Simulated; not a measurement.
Conformers of `C=C(C)C(=O)OC1CCCCO1`, each relaxed with PBE0-D4/def2-TZVP. CBS adds the triple-zeta coupled-cluster correction to the MP2 limit.

Not all of them had a frequency check.

Conformer A:

Z-matrix (Å, degrees):
```
C
C 1 1.493
H 1 1.093 2 111.1
H 1 1.092 2 111.1 3 -118.3
H 1 1.090 2 110.5 3 120.8
C 2 1.491 1 119.0 3 59.7
C 2 1.330 1 124.2 3 -120.5
O 6 1.204 2 125.4 1 179.4
O 6 1.341 2 111.0 1 -0.7
H 7 1.084 2 121.2 1 -0.1
H 7 1.083 2 120.3 1 -180.0
C 9 1.416 6 116.9 2 178.0
C 12 1.513 9 111.2 6 86.7
O 12 1.394 9 103.7 6 -152.7
H 12 1.100 9 108.7 6 -35.1
C 13 1.524 12 109.4 9 173.0
H 13 1.095 12 107.7 9 52.7
H 13 1.092 12 109.2 9 -64.8
C 14 1.415 12 111.5 9 177.9
C 16 1.522 13 110.1 12 -52.1
H 16 1.093 13 110.4 12 -175.1
H 16 1.097 13 109.3 12 68.0
H 19 1.091 14 105.9 12 -177.2
H 19 1.102 14 109.5 12 -61.1
H 20 1.094 16 111.1 13 173.1
H 20 1.095 16 110.0 13 -68.1
```

Conformer B:

```xyz
26

C     0.677   -3.936    0.005
C     0.265   -2.707    0.298
C    -0.216   -2.288    1.649
C     0.299   -1.700   -0.803
O     0.676   -1.913   -1.924
O    -0.169   -0.510   -0.380
C    -0.116    0.584   -1.309
C    -1.293    1.486   -1.000
C    -1.111    2.202    0.330
C     0.249    2.884    0.355
C     1.334    1.879    0.034
O     1.108    1.229   -1.210
H     0.684   -4.721    0.753
H     1.016   -4.173   -0.996
H    -1.242   -1.914    1.605
H    -0.180   -3.126    2.345
H     0.395   -1.475    2.051
H    -0.156    0.175   -2.318
H    -2.210    0.893   -1.020
H    -1.358    2.218   -1.811
H    -1.174    1.477    1.149
H    -1.916    2.926    0.484
H     0.448    3.333    1.333
H     0.275    3.690   -0.386
H     2.309    2.357   -0.066
H     1.406    1.129    0.833
```

Conformer C:

Z-matrix (Å, degrees):
```
C
C 1 1.492
H 1 1.090 2 110.8
H 1 1.093 2 110.8 3 121.2
H 1 1.092 2 110.6 3 -121.1
C 2 1.486 1 114.8 3 179.8
C 2 1.330 1 124.1 3 0.5
O 6 1.202 2 123.2 1 -2.5
O 6 1.350 2 113.1 1 176.7
H 7 1.082 2 121.4 1 179.4
H 7 1.084 2 120.8 1 -0.3
C 9 1.407 6 116.5 2 175.4
C 12 1.521 9 108.7 6 157.8
O 12 1.397 9 107.2 6 -82.7
H 12 1.097 9 108.5 6 35.4
C 13 1.531 12 109.5 9 149.1
H 13 1.094 12 109.1 9 -89.1
H 13 1.092 12 108.8 9 27.9
C 14 1.418 12 110.9 9 168.3
C 16 1.522 13 109.9 12 32.0
H 16 1.093 13 109.5 12 -87.8
H 16 1.092 13 110.5 12 154.8
H 19 1.091 14 105.1 12 162.2
H 19 1.098 14 109.6 12 -81.8
H 20 1.092 16 111.3 13 177.9
H 20 1.095 16 109.3 13 60.4
```

Question: Which is lowest in electronic energy at CCSD(T)/CBS (frozen core, def2 sets), and by how much? (Estimate.)

Answer: The calculation gave: B; A lies 6.0 kJ/mol higher, C lies 24.1 kJ/mol higher.

Question: Give the energies relative to B (kJ/mol) with r2SCAN-D4/def2-TZVPP, ωB97X-V/def2-TZVPP, B2PLYP/def2-TZVPP, r2SCAN/def2-TZVPP, HF/def2-TZVPP, MP2/def2-TZVPP, CCSD(T)/def2-TZVPP. (An estimate is asked.)

Answer: the program gave:
| level | A | C |
| --- | --- | --- |
| r2SCAN-D4/def2-TZVPP | 5.4 | 25.7 |
| ωB97X-V/def2-TZVPP | 6.7 | 25.5 |
| B2PLYP/def2-TZVPP | 5.4 | 24.4 |
| r2SCAN/def2-TZVPP | 4.5 | 24.8 |
| HF/def2-TZVPP | 3.4 | 22.2 |
| MP2/def2-TZVPP | 6.9 | 25.8 |
| CCSD(T)/def2-TZVPP | 6.6 | 24.2 |

Wall times of runs on species here (26 atoms): PBE0-D4/def2-TZVPP single point (3 runs), 4.1 to 6.5 s each; r2SCAN-D4/def2-TZVPP single point (3 runs), 6 to 8.5 s each; wB97X-V/def2-TZVPP single point (3 runs), 5.5 to 8 s each; PBE0-D4/def2-TZVP relaxation (3 runs), 29 to 39 s each; CCSD(T)/def2-TZVPP single point (3 runs), 3.5 to 5.5 min each. They ran on one NVIDIA H100 GPU, with 6 threads (processor not recorded). Some GPUs were shared, and the program was a development build.
